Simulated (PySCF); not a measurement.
Ga(H)3(SH2) (GaH₅S), SMILES S.[GaH3] (of its parts, which are bonded in the computed structure), neutral, multiplicity 1. Atoms are numbered in the order given.

```xyz
7

Ga    -0.9206    -0.0039     0.0000
H     -1.0784     0.7750     1.3592
H     -1.0784     0.7750    -1.3592
H     -1.0427    -1.5751     0.0000
S      1.7396     0.1083     0.0000
H      1.9517    -0.7935     0.9737
H      1.9517    -0.7935    -0.9737
```
Charge 0, spin multiplicity 1.

The structure is a stationary point at B3LYP-D3(BJ)/def2-TZVP.

The numbers are results of IEF-PCM-PBE0/def2-SVP run with PySCF, not measurements.

The values are the electrostatic part of the solvation free energy, E(continuum) − E(gas) at the gas-phase geometry, in a cavity of scaled van der Waals radii (PySCF's table); cavitation and dispersion terms are not included. A continuum can't describe solvent molecules that bind to the metal. In vacuum the orbital gap is 7.72 eV. The dipole moment in vacuum is 3.45 D.

Question: Estimate the values in water (ε = 78.36), cyclohexanone (ε = 15.62), 1-octanol (ε = 9.86). (Estimate from the structure and the level; the computed values follow.)

Answer: 
```csv
solvent,ε,ΔG(elec) (kcal/mol),dipole (D),gap (eV)
water,78.36,-6.8,4.33,8.10
cyclohexanone,15.62,-6.3,4.26,8.08
1-octanol,9.86,-5.9,4.21,8.07
```
